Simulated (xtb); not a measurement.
S8, charge +1, doublet, geometry from GFN2-xTB (a state made from the parent by changing its charge; the spin is typed, not shown lowest).

Here is a job for xtb.
```
$ xtb mol.xyz --gfn 1 --chrg 1 --uhf 1 --grad --json

# file mol.xyz
8

S      1.76055882    -1.74117587     0.04334133
S      1.54071667    -0.06255941     1.20549792
S      1.91603607     1.56897282     0.01641017
S      0.13307178     1.97084334    -0.97062171
S     -1.35019835     1.70613216     0.43979299
S     -2.44338084     0.11263017    -0.26242959
S     -1.50382919    -1.56470609     0.46640432
S     -0.05297496    -1.99013712    -0.93839543
```

Task: What total energy does GFN1-xTB run with xtb give?

Result: -29.1116 Eh

Task: What partial charges in atom order does GFN1-xTB give?

Result: S1 0.14, S2 0.10, S3 0.14, S4 0.13, S5 0.12, S6 0.11, S7 0.12, S8 0.13
